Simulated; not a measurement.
A set of 12 reactions (redistribution), with CCSD(T)/CBS values in kJ/mol:

```tsv
reaction	ΔE
`NCB(O)Cl` + `[CH3][Sc]([F])[F]` → `CB(O)CN` + `[F][Sc]([F])[Cl]`	-145.0
`[BH2][AlH][OH]` + `BN(C)[SiH3]` → `[BH2][AlH][N](C)[SiH3]` + `BO`	45.2
`[CH3][SbH2]` + `[F][Zn][CH2]S` → `[CH3][SbH][CH2]S` + `[F][ZnH]`	-5.6
`N[SiH2][S][AlH2]` + `N#[C][GeH3]` → `N#[C][AlH2]` + `N[SiH2][S][GeH3]`	31.3
`F[CH2][InH][I]` + `[SiH3][In]([Cl])[Cl]` → `F[CH2][InH][SiH3]` + `[Cl][In]([Cl])[I]`	44.9
`N[SiH2][S][AlH2]` + `N/C(Cl)=[CH]/[GeH3]` → `N/C(Cl)=[CH]/[AlH2]` + `N[SiH2][S][GeH3]`	47.5
`NB(F)[SiH3]` + `C=N[SiH2]C` → `NBF` + `C=N[SiH](C)[SiH3]`	-18.0
`O[CH2][Ga]([OH])[F]` + `CBN(C)C` → `C[N](C)[Ga]([OH])[F]` + `CBCO`	86.7
`[Cl][Hf]([Cl])([Cl])[Br]` + `C[Se]BCl` → `C[Se][Hf]([Cl])([Cl])[Cl]` + `ClBBr`	62.9
`[BH2][Zn][F]` + `N[PH][AlH2]` → `N[PH][Zn][F]` + `[BH2][AlH2]`	20.7
`CO[SiH](F)O[SiH2]F` + `CO[SiH2]Cl` → `CO[SiH](F)O[SiH2]Cl` + `CO[SiH2]F`	2.1
`[OH][Zr]([OH])([OH])[F]` + `C#C[Si](F)(F)F` → `C#[C][Zr]([OH])([OH])[F]` + `O[Si](F)(F)F`	19.3
```

Computed with an electronic-structure code on PBE0-D4/def2-TZVP structures; ΔE is electronic, products minus reactants. CCSD(T)/CBS is the MP2 limit (def2-TZVPP, def2-QZVPP) plus CCSD(T) − MP2 in def2-TZVPP, frozen cores. This one scheme is used for every species. Double bonds are as drawn, so ΔE can hold a change between cis and trans. DFT in def2-TZVPP. B3LYP here is the variant with VWN-RPA as its local correlation; programs differ in this. Elements past krypton have def2 core potentials. For Br, Ga, Ge, Hf, I, In, Sb, Sc, Se, Zr outer-core shells are correlated without core-valence functions, which leaves a few kJ/mol of doubt a bond. Scalar relativity is left out up to krypton. One conformer a species, not always the lowest.

(1) Give the mean, mean absolute and largest difference (level minus CCSD(T)/CBS, kJ/mol) for: PBE-D4, r2SCAN-D4, PBE0-D4, B2PLYP, PBE0, B3LYP, MP2/def2-TZVPP, SCS-MP2/def2-TZVPP, CCSD/def2-TZVPP, HF/def2-QZVPP, MP2/def2-QZVPP, SCS-MP2/def2-QZVPP, MP2/CBS(def2), CCSD/CBS(def2). (An estimate is asked.)

The largest T1 diagnostic in the set is 0.018, for `[F][ZnH]` (customary mark 0.02).

CCSD(T)/CBS is a level of theory with its own doubt, and the functionals carry their triple-zeta basis error, so these figures describe this set and don't rank the functionals.

## Answers

(1) The calculation gave: 
```tsv
level	mean	mean absolute	largest
PBE-D4	0.7	3.7	10.7
r2SCAN-D4	0.1	3.0	-7.3
PBE0-D4	-0.3	2.5	-6.6
B2PLYP	0.6	2.9	-6.9
PBE0	0.9	3.0	9.1
B3LYP	1.5	4.9	11.8
MP2/def2-TZVPP	-0.4	2.2	7.8
SCS-MP2/def2-TZVPP	-0.6	2.0	5.4
CCSD/def2-TZVPP	-0.6	2.5	-5.9
HF/def2-QZVPP	-3.0	8.6	-20.8
MP2/def2-QZVPP	-0.2	1.5	4.6
SCS-MP2/def2-QZVPP	-0.4	1.4	-3.9
MP2/CBS(def2)	0.2	1.7	-3.7
CCSD/CBS(def2)	0.0	1.3	-3.9
```

Wall times of runs on species here (3 to 15 atoms): PBE-D4/def2-TZVPP single point (46 runs), 0.45 to 33 s each on 2 to 4 threads, plus one NVIDIA H100 GPU for 3 of the runs; PBE0-D4/def2-TZVPP single point (46 runs), 0.45 to 67 s each on 2 to 4 threads, plus one NVIDIA H100 GPU for 3 of the runs; MP2/def2-QZVPP single point (38 runs), 6 to 92 s each on 2 to 4 threads, plus one NVIDIA H100 GPU for 5 of the runs; PBE0-D4/def2-TZVP relaxation (46 runs), 3 s to 4.8 min each on 2 to 4 threads, plus one NVIDIA H100 GPU for 5 of the runs; CCSD(T)/def2-TZVPP single point (42 runs), 2.5 s to 22 min each on 2 to 4 threads, plus one NVIDIA H100 GPU for 5 of the runs; CCSD(T)/def2-QZVPP single point (4 runs), 37 s to 3.7 min each on 2 threads. They ran on various AMD EPYC, Arm Neoverse and Intel Xeon processors (where recorded). Some hosts and some GPUs were shared with other jobs. The program was a development build.
